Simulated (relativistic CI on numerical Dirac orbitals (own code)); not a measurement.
**Rg LXVIII: q coefficients and field-shift factors**

Computed by Dirac-Coulomb-Breit CI, separate exchange-only KLI orbitals for each configuration, derivatives by finite differences, unscaled Slater integrals, QED left out (own radial code, finite nucleus).

Configurations in the expansion (outside the closed core [Ar] 3d10): 4s2 4p6 4d8, 4s2 4p6 4d7 4f, 4s2 4p5 4d9, 4s2 4p4 4d10, 4s2 4p5 4d8 4f, 4s 4p6 4d9, 4s 4p6 4d8 4f, 4p6 4d10. Levels of other configurations are missing.

With x = (α/α₀)² − 1 an excitation energy changes as ω = ω₀ + qx; K = 2q/ω₀ is the relative enhancement. Terms are leading LS components, so labels can repeat. The field-shift factor is F = δν/δ⟨r²⟩ for the transition from the lowest level.

Lowest level 4s2 4p6 4d8 3F_4.

```csv
Level,ω₀ (cm⁻¹),q (cm⁻¹),K,F (GHz/fm²)
4s2 4p6 4d8 1D_2,50540,2399,0.095,-2.58
4s2 4p6 4d8 1S_0,174622,9330,0.107,6.17
4s2 4p6 4d8 3F_3,1158566,1.235e+06,2.13,321
4s2 4p6 4d8 3P_2,1214298,1.237e+06,2.04,322
4s2 4p6 4d8 3P_1,1240484,1.239e+06,2,327
4s2 4p6 4d8 1G_4,1241957,1.231e+06,1.98,326
4s2 4p6 4d8 3F_2,2360727,2.472e+06,2.09,640
4s2 4p6 4d8 3P_0,2500216,2.474e+06,1.98,653
4s2 4p6 4d7 4f 3G°_4,2984103,24150,0.0162,490
4s2 4p6 4d7 4f 5G°_5,3009696,29670,0.0197,493
4s2 4p6 4d7 4f 3F°_3,3022075,33860,0.0224,493
4s2 4p6 4d7 4f 3P°_2,3024251,27350,0.0181,491
4s2 4p6 4d7 4f 3H°_6,3037881,19120,0.0126,491
4s2 4p6 4d7 4f 3F°_2,3039058,30470,0.0201,489
4s2 4p6 4d7 4f 3I°_7,3041361,12100,0.00796,493
4s2 4p6 4d7 4f 3D°_1,3063707,32950,0.0215,481
4s2 4p6 4d7 4f 3G°_4,3077832,27090,0.0176,487
4s2 4p6 4d7 4f 3G°_3,3099026,30300,0.0196,495
4s2 4p6 4d7 4f 3P°_0,3128883,31960,0.0204,496
4s2 4p6 4d7 4f 3F°_3,3169892,34340,0.0217,499
4s2 4p6 4d7 4f 3H°_5,3175271,27020,0.017,500
4s2 4p6 4d7 4f 3P°_1,3192125,40640,0.0255,494
4s2 4p6 4d7 4f 3G°_4,3203600,34170,0.0213,500
```

At this charge energies of transitions that change n are usually good to better than 1 %, and those within a shell (Δn = 0) to a few per cent.
